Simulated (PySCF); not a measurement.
Intended: C₂H₅O, charge -1, singlet, at a GFN2-xTB geometry (a state made from the parent by changing its charge) (in this run its highest filled SCF level lies above zero, so its values depend strongly on the basis, on diffuse functions most of all), CAMB3LYP/6-31G run with PySCF.

The PySCF input:
```python
from pyscf import gto, scf, dft

mol = gto.M(
    atom='''
C     1.17941762   -0.15150430    0.23692887
C    -0.38798160   -0.31162093    0.14556644
O    -1.01954344    0.61424756   -0.50364590
H     1.62955271   -0.97426340    0.80034878
H     1.60324713   -0.13322841   -0.76697546
H     1.42171481    0.79097233    0.72766222
H    -0.71644446   -0.43561282    1.25272584
H    -0.53033881   -1.38309681   -0.27956602
''',
    basis='6-31g',
    verbose=4,
)

mf = dft.RKS(mol)
mf.xc = 'camb3lyp'
mf.kernel()
mf.analyze()
```

What the program printed (banner, timings and long lists left out):

```
Traceback (most recent call last):
  File "input.py", line 3, in <module>
  File "site-packages/pyscf/gto/mole.py", line 119, in M
  File "site-packages/pyscf/gto/mole.py", line 2604, in build
  File "site-packages/pyscf/gto/mole.py", line 2392, in nelec
RuntimeError: Electron number 25 and spin 0 are not consistent
Note mol.spin = 2S = Nalpha - Nbeta, not 2S+1
```

### Question
Find the mistake and give the fix.

### Answer
The charge was left out. The program stops before any SCF cycle: `RuntimeError: Electron number 25 and spin 0 are not consistent`. Mend: charge=-1.
```diff
     basis='6-31g',
+    charge=-1,
 )
```
The mended run converges to -154.26893 Eh.
